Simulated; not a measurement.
Task: These are the eigenvalues of the occupied orbitals of an atom or ion with whole-number occupations (hartree). Calculated with a radial shooting solver on a logarithmic mesh with Libxc functionals: scalar-relativistic Kohn-Sham, PBE, spin-polarised, spherical densities, finite nucleus; Fermi nuclear charge, rms radius of each element as measured or else 0.836 A^(1/3) + 0.57 fm.

1s down: -4374.230
1s up: -4374.230
2s up: -821.5390
2s down: -821.5377
2p up: -680.4973
2p down: -680.4962
3s up: -208.3582
3s down: -208.3466
3p up: -169.2858
3p down: -169.2737
3d up: -135.8239
3d down: -135.8141
4s up: -53.60493
4s down: -53.59677
4p up: -40.83766
4p down: -40.83083
4d up: -28.14332
4d down: -28.13573
4f up: -14.76290
4f down: -14.75117
5s up: -12.14615
5s down: -12.10601
5p up: -8.17765
5p down: -8.12521
5d up: -4.03156
5d down: -3.96641
6s up: -1.96535
6s down: -1.88787
6p up: -0.98693
6p down: -0.91433
5f up: -0.30247
7s up: -0.18422
7s down: -0.14912
6d up: -0.13167

Which element is it, and in what charge state? The configuration may be excited. Open shells, if any, are filled with parallel spins first.

Result: Z = 93, neptunium, charge 0: Np in [Rn] 5f3 6d2 7s2. The list shows which subshells hold electrons but not how many an open one holds; the 1s level, -4374.2 hartree, gives Z - s = 93.5 by -(Z - s)^2/2, which with screening and relativity narrows Z to a few neighbours, and the depths of the outer levels then fix element, charge and occupations together.

The calculation behind this took 0.45 s on one thread (processor not recorded).
